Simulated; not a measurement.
Single points on `FC(F)(F)c1sc(-c2sc(-c3sc(-c4sc(-c5sc(-c6sc(C(F)(F)F)c7c6OCCO7)c6c5OCCO6)c5c4OCCO5)c4c3OCCO4)c3c2OCCO3)c2c1OCCO2`.

```yaml
crystal:
  periodic: [false, false, false]
  atoms:
    - {symbol: F, position_ang: [10.807240, -4.814211, 1.052486]}
    - {symbol: C, position_ang: [11.440450, -3.615797, 1.143531]}
    - {symbol: F, position_ang: [11.931564, -3.517771, 2.407184]}
    - {symbol: F, position_ang: [12.515779, -3.654519, 0.318285]}
    - {symbol: C, position_ang: [10.512053, -2.501835, 0.802264]}
    - {symbol: S, position_ang: [8.814292, -2.782700, 0.540668]}
    - {symbol: C, position_ang: [8.492900, -1.074952, 0.296921]}
    - {symbol: C, position_ang: [7.156162, -0.613262, 0.035716]}
    - {symbol: S, position_ang: [5.775552, -1.406350, 0.785545]}
    - {symbol: C, position_ang: [4.621664, -0.360470, -0.034053]}
    - {symbol: C, position_ang: [3.208389, -0.482837, 0.145537]}
    - {symbol: S, position_ang: [2.051114, 0.552497, -0.689203]}
    - {symbol: C, position_ang: [0.671618, -0.250241, 0.062147]}
    - {symbol: C, position_ang: [-0.677356, 0.150645, -0.187678]}
    - {symbol: S, position_ang: [-2.051995, -0.586526, 0.635449]}
    - {symbol: C, position_ang: [-3.207254, 0.459297, -0.189207]}
    - {symbol: C, position_ang: [-4.618822, 0.365694, 0.019595]}
    - {symbol: S, position_ang: [-5.776272, 1.337065, -0.882820]}
    - {symbol: C, position_ang: [-7.153367, 0.619079, -0.055302]}
    - {symbol: C, position_ang: [-8.489370, 1.063890, -0.347799]}
    - {symbol: S, position_ang: [-8.794733, 2.737236, -0.779885]}
    - {symbol: C, position_ang: [-10.498025, 2.447840, -0.996443]}
    - {symbol: C, position_ang: [-11.423098, 3.534245, -1.423969]}
    - {symbol: F, position_ang: [-12.421244, 3.741942, -0.528103]}
    - {symbol: F, position_ang: [-12.026254, 3.265268, -2.611182]}
    - {symbol: F, position_ang: [-10.752633, 4.707105, -1.568144]}
    - {symbol: C, position_ang: [-10.821659, 1.127787, -0.716612]}
    - {symbol: C, position_ang: [-9.681100, 0.336644, -0.361594]}
    - {symbol: O, position_ang: [-9.767078, -1.002714, -0.119438]}
    - {symbol: C, position_ang: [-10.996001, -1.557932, -0.591549]}
    - {symbol: C, position_ang: [-12.177856, -0.682318, -0.198584]}
    - {symbol: O, position_ang: [-12.076573, 0.612747, -0.801620]}
    - {symbol: C, position_ang: [-6.720804, -0.337270, 0.864738]}
    - {symbol: C, position_ang: [-5.303225, -0.481817, 0.895045]}
    - {symbol: O, position_ang: [-4.664280, -1.357512, 1.727013]}
    - {symbol: C, position_ang: [-5.560299, -2.319091, 2.287874]}
    - {symbol: C, position_ang: [-6.834651, -1.642887, 2.778260]}
    - {symbol: O, position_ang: [-7.544255, -1.034648, 1.697486]}
    - {symbol: C, position_ang: [-2.531761, 1.326317, -1.052916]}
    - {symbol: C, position_ang: [-1.124174, 1.153639, -1.053892]}
    - {symbol: O, position_ang: [-0.287042, 1.905423, -1.829644]}
    - {symbol: C, position_ang: [-0.931164, 3.078811, -2.333621]}
    - {symbol: C, position_ang: [-2.319159, 2.750528, -2.872311]}
    - {symbol: O, position_ang: [-3.165442, 2.251950, -1.832050]}
    - {symbol: C, position_ang: [1.118412, -1.268861, 0.909973]}
    - {symbol: C, position_ang: [2.530045, -1.397332, 0.956312]}
    - {symbol: O, position_ang: [3.164079, -2.333032, 1.723377]}
    - {symbol: C, position_ang: [2.272746, -3.363491, 2.159435]}
    - {symbol: C, position_ang: [0.965565, -2.769480, 2.672753]}
    - {symbol: O, position_ang: [0.278299, -2.068566, 1.632605]}
    - {symbol: C, position_ang: [5.309594, 0.564935, -0.823804]}
    - {symbol: C, position_ang: [6.727093, 0.421782, -0.796370]}
    - {symbol: O, position_ang: [7.555475, 1.196947, -1.551341]}
    - {symbol: C, position_ang: [6.854726, 1.915213, -2.567793]}
    - {symbol: C, position_ang: [5.572993, 2.532350, -2.021966]}
    - {symbol: O, position_ang: [4.675138, 1.513569, -1.575976]}
    - {symbol: C, position_ang: [9.676102, -0.341496, 0.401657]}
    - {symbol: C, position_ang: [10.822664, -1.154922, 0.678073]}
    - {symbol: O, position_ang: [12.070065, -0.638228, 0.836902]}
    - {symbol: C, position_ang: [12.161663, 0.717661, 0.385126]}
    - {symbol: C, position_ang: [10.963671, 1.529859, 0.857920]}
    - {symbol: O, position_ang: [9.748304, 1.017111, 0.308851]}
    - {symbol: H, position_ang: [-10.962780, -1.669870, -1.700732]}
    - {symbol: H, position_ang: [-11.084866, -2.563829, -0.136410]}
    - {symbol: H, position_ang: [-12.220868, -0.578117, 0.910127]}
    - {symbol: H, position_ang: [-13.131461, -1.120231, -0.552493]}
    - {symbol: H, position_ang: [-5.022329, -2.804460, 3.125212]}
    - {symbol: H, position_ang: [-5.812204, -3.092302, 1.525750]}
    - {symbol: H, position_ang: [-6.579425, -0.875272, 3.545361]}
    - {symbol: H, position_ang: [-7.522938, -2.382611, 3.231932]}
    - {symbol: H, position_ang: [-1.011067, 3.842336, -1.525701]}
    - {symbol: H, position_ang: [-0.282229, 3.476935, -3.137807]}
    - {symbol: H, position_ang: [-2.238878, 1.994910, -3.687415]}
    - {symbol: H, position_ang: [-2.810630, 3.657923, -3.273856]}
    - {symbol: H, position_ang: [2.795987, -3.917287, 2.962891]}
    - {symbol: H, position_ang: [2.064635, -4.063235, 1.317520]}
    - {symbol: H, position_ang: [0.282542, -3.567612, 3.023165]}
    - {symbol: H, position_ang: [1.173790, -2.077221, 3.520950]}
    - {symbol: H, position_ang: [6.609516, 1.233724, -3.415380]}
    - {symbol: H, position_ang: [7.545030, 2.700693, -2.933306]}
    - {symbol: H, position_ang: [5.813684, 3.220811, -1.179121]}
    - {symbol: H, position_ang: [5.041721, 3.102288, -2.808642]}
    - {symbol: H, position_ang: [12.219196, 0.740007, -0.727452]}
    - {symbol: H, position_ang: [13.104968, 1.123764, 0.799298]}
    - {symbol: H, position_ang: [11.045154, 2.581640, 0.520364]}
    - {symbol: H, position_ang: [10.914968, 1.514961, 1.971878]}
basis:
  gaussian: {orbitals: STO-3G}
hamiltonian: {xc: hf}
scf: {omitted_lower_state_checks: [starts]}
output: {orbitals: {seedname: orbitals}}
```

The file start.molden holds the orbitals of an earlier run on this structure, at another level or in another basis.

```sh
$ dft run in.yaml --threads 11 --pin off --events-out ev --progress --plain --max-ram 174080MiB --backend cuda --devices 0, --max-vram 75GiB
```

Shortened log:

```
Functional definition: HF
5124 factors; integrals over basis functions are off by at most 4.5e-5 eV
mean field evaluation 1: about -143341.3916 eV, gradient 9.4e1 eV
mean field evaluation 2: about -143345.1222 eV, gradient 9.4e1 eV
mean field evaluation 4: about -143375.8131 eV, gradient 7.4e0 eV
mean field evaluation 8: about -143376.1349 eV, gradient 9.9e-2 eV
mean field -143376.13504095 eV, -5268.9757789201 hartree, gradient 1.2e-5 eV, S^2 0.000000; 0 other end points of the search recorded, 0 dependent functions left out
reference -143376.13504095 eV, -5268.9757789201 hartree; 249, 249 occupied and 109, 109 virtual orbitals, 5124 factors
Total energy: -143376.13504095 eV, -5268.9757789201 hartree
Checks for a lower state left out: starts
```

It took 4.6 s on 11 threads of AMD EPYC 7R13 on a shared host and a whole NVIDIA H100 80GB HBM3, peak host memory 1.2 GiB.

First input, but with `gaussian: {orbitals: def2-TZVP, fitting: {mean_field: def2-universal-jkfit}, initial_orbitals: start.molden}`, `hamiltonian: {xc: pbe, dispersion: d4}` (abridged; 14 s):

```
Functional definition: PBE
mean field -145587.78129460 eV, -5350.2522796342 hartree, gradient 1.9e-5 eV, S^2 0.000000
Total energy: -145591.98057218 eV, -5350.4066002389 hartree
Checks for a lower state left out: starts
```

The first input with `gaussian: {orbitals: def2-SVP, fitting: {mean_field: def2-universal-jkfit}, initial_orbitals: start.molden}`, `hamiltonian: {xc: pbe, dispersion: d4}` (abridged; 8.5 s):

```
Functional definition: PBE
mean field -145474.91401771 eV, -5346.1044837126 hartree, gradient 1.8e-5 eV, S^2 0.000000
Total energy: -145479.11326315 eV, -5346.2588031359 hartree
Checks for a lower state left out: starts
```

Geometry: PBE-D4/def2-SVP.

Single mean-field runs in def2-SVP, def2-TZVP are fitted with def2-universal-jkfit. The restricted singlet is unstable towards broken spin symmetry in Hartree–Fock (as tested in another run); at HF/STO-3G this wasn't settled.
